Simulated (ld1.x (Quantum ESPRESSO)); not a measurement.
## Tm (Z = 69) PAW: all-electron and pseudo phase curves

ld1.x (Quantum ESPRESSO) 7.5 input, shortened:

```
&input
   title='Tm', zed=69., rel=2, dft='PW91', iswitch=3,
   config='[Xe] 4f13 5d0 6s1 6p0', rel_dist='average'
 /
 &inputp
   pseudotype=3, lpaw=.true., tm=.true., lloc=-1, rcloc=2.60,
   nlcc=.true., rcore=0.75,
   which_augfun='PSQ', rmatch_augfun=1.15
 /
8
5S  1  0   2.00   0.00  1.75  1.95  0.0
6S  2  0   1.00   0.00  1.75  1.95  0.0
5P  2  1   6.00   0.00  2.15  2.45  0.0
6P  3  1   0.00   0.00  2.15  2.45  0.0
5D  3  2   0.00   0.00  1.95  2.65  0.0
5D  3  2   0.00   0.45  1.95  2.65  0.0
4F  4  3  13.00   0.00  1.15  1.20  0.0
4F  4  3   0.00   1.95  1.15  1.20  0.0
 &test
   configts(1)='4f13 5s2 5p6 5d0 6s1 6p0'
 /
```

Open shells are filled in proportion to 2j + 1 (rel_dist='average').

The phase is arctan(r·u′/u) with u = r·R(r), unwrapped; energies in Ry, scanned from -6 to 5 Ry. A pole is an energy at which the radial function vanishes at the test radius. The pseudo phase is shifted by a multiple of π to meet the all-electron one at the reference energy, and phase errors are pseudo minus all-electron; the curves can meet again beyond the range given. Levels narrower than the energy grid can be missing from the lists of poles.

| channel | radius (bohr) | reference energy (Ry) | poles, all-electron | poles, pseudo | unbroken range about the reference energy with phases within 0.05 rad | phase error 1 Ry above the reference energy (rad) |
| --- | --- | --- | --- | --- | --- | --- |
| s | 2.88 | -0.68 | -4.38, 1.83 | -4.38, 1.81 | below 4.4 | -0.000 |
| p1/2 | 2.88 | -0.43 | -2.69, 2.93 | -2.69, 2.56 | below 3.1 | -0.020 |
| p3/2 | 2.88 | -0.40 | -2.21, 3.39 | -2.21, 2.83 | below 2.9 | -0.031 |
| d3/2 | 2.88 | -0.50 | 0.24 | 0.24 | the whole range | -0.000 |
| d5/2 | 2.88 | -0.48 | 0.31 | 0.31 | the whole range | -0.000 |
| f5/2 | 2.88 | -0.77 | -0.75, 3.20 | -0.75, 3.21 | the whole range | +0.001 |
| f7/2 | 2.88 | -0.68 | -0.66, 3.22 | -0.66, 3.23 | the whole range | +0.001 |

The ghost test of this file was not conclusive.

Phases in the f5/2 channel:

```json
{"E (Ry)": "-6.00", "all-electron": "1.433", "pseudo": "1.433"}
{"E (Ry)": "-5.48", "all-electron": "1.427", "pseudo": "1.427"}
{"E (Ry)": "-4.96", "all-electron": "1.420", "pseudo": "1.420"}
{"E (Ry)": "-4.44", "all-electron": "1.412", "pseudo": "1.412"}
{"E (Ry)": "-3.92", "all-electron": "1.403", "pseudo": "1.403"}
{"E (Ry)": "-3.40", "all-electron": "1.391", "pseudo": "1.391"}
{"E (Ry)": "-2.88", "all-electron": "1.378", "pseudo": "1.378"}
{"E (Ry)": "-2.36", "all-electron": "1.360", "pseudo": "1.360"}
{"E (Ry)": "-1.84", "all-electron": "1.336", "pseudo": "1.336"}
{"E (Ry)": "-1.32", "all-electron": "1.298", "pseudo": "1.298"}
{"E (Ry)": "-0.80", "all-electron": "0.669", "pseudo": "0.670"}
{"E (Ry)": "-0.28", "all-electron": "-1.909", "pseudo": "-1.908"}
{"E (Ry)": "0.24", "all-electron": "-2.045", "pseudo": "-2.044"}
{"E (Ry)": "0.76", "all-electron": "-2.374", "pseudo": "-2.373"}
{"E (Ry)": "1.28", "all-electron": "-3.446", "pseudo": "-3.444"}
{"E (Ry)": "1.80", "all-electron": "-4.291", "pseudo": "-4.290"}
{"E (Ry)": "2.32", "all-electron": "-4.544", "pseudo": "-4.544"}
{"E (Ry)": "2.84", "all-electron": "-4.659", "pseudo": "-4.658"}
{"E (Ry)": "3.36", "all-electron": "-4.734", "pseudo": "-4.732"}
{"E (Ry)": "3.88", "all-electron": "-4.798", "pseudo": "-4.794"}
{"E (Ry)": "4.40", "all-electron": "-4.872", "pseudo": "-4.863"}
{"E (Ry)": "4.92", "all-electron": "-4.992", "pseudo": "-4.965"}
```

Run time: the run behind this took 3.2 s of wall time on one thread (processor not recorded).
